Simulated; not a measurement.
Reactions of CH8GeSi2, SMILES `[SiH3][SiH]1[CH2][GeH2]1`.

Gas-phase electronic energies from the program, PBE0-D4/def2-TZVP geometries. CCSD(T)/CBS is the MP2 limit (def2-TZVPP, def2-QZVPP) plus CCSD(T) − MP2 in def2-TZVPP, frozen cores. Functionals use def2-TZVPP. For Ge, Mg outer-core shells are correlated without core-valence functions, which leaves a few kJ/mol of doubt a bond. Scalar relativity is left out up to krypton. One conformer a species, not always the lowest.

| reaction | CCSD(T)/CBS(def2) (kcal/mol) |
| --- | --- |
| `[SiH3][SiH]1[CH2][GeH2]1` + `C[SiH]1B[SiH2]1` → `C[SiH]1[SiH2]B1[SiH3]` + `[CH2]1[SiH2][GeH2]1` | -1.6 |
| `[SiH3][SiH]1[CH2][GeH2]1` + `[CH3][Mg][OH]` → `[CH3][Mg][O][SiH3]` + `[CH2]1[SiH2][GeH2]1` | -26.3 |
| `[SiH3][SiH]1[CH2][GeH2]1` + `N[SiH](Cl)Cl` → `[SiH3]N[SiH](Cl)Cl` + `[CH2]1[SiH2][GeH2]1` | ? |
| `[SiH3][SiH]1[CH2][GeH2]1` + `C=C[SiH](F)F` → `F[SiH](F)/C=C\[SiH3]` + `[CH2]1[SiH2][GeH2]1` | 6.2 |
| `[SiH3][SiH]1[CH2][GeH2]1` + `BO[SiH2]S` → `BO[SiH2]S[SiH3]` + `[CH2]1[SiH2][GeH2]1` | ? |
| `[SiH3][SiH]1[CH2][GeH2]1` + `[AlH2][O]C[SiH3]` → `[SiH3]C[O][AlH][SiH3]` + `[CH2]1[SiH2][GeH2]1` | 1.7 |

Task: Fill in the missing values. (Estimate.)

Result: the program gave: `[SiH3][SiH]1[CH2][GeH2]1` + `N[SiH](Cl)Cl` → `[SiH3]N[SiH](Cl)Cl` + `[CH2]1[SiH2][GeH2]1`: -9.5 kcal/mol; `[SiH3][SiH]1[CH2][GeH2]1` + `BO[SiH2]S` → `BO[SiH2]S[SiH3]` + `[CH2]1[SiH2][GeH2]1`: -11.5 kcal/mol.

Largest T1 diagnostic: 0.014, for `[SiH3]C[O][AlH][SiH3]`.

Wall-clock times of runs on species here (7 to 14 atoms): PBE0-D4/def2-TZVPP single point (14 runs), 0.7 to 6.5 s each on 2 to 4 threads, plus one NVIDIA H100 GPU for one of the runs; CCSD(T)/def2-TZVPP single point (14 runs), 3.4 s to 18 min each on 2 to 4 threads, plus one NVIDIA H100 GPU for 2 of the runs. They ran on various AMD EPYC, Arm Neoverse and Intel Xeon processors (where recorded). Some hosts and some GPUs were shared, so the times are rough. The program was a development build.
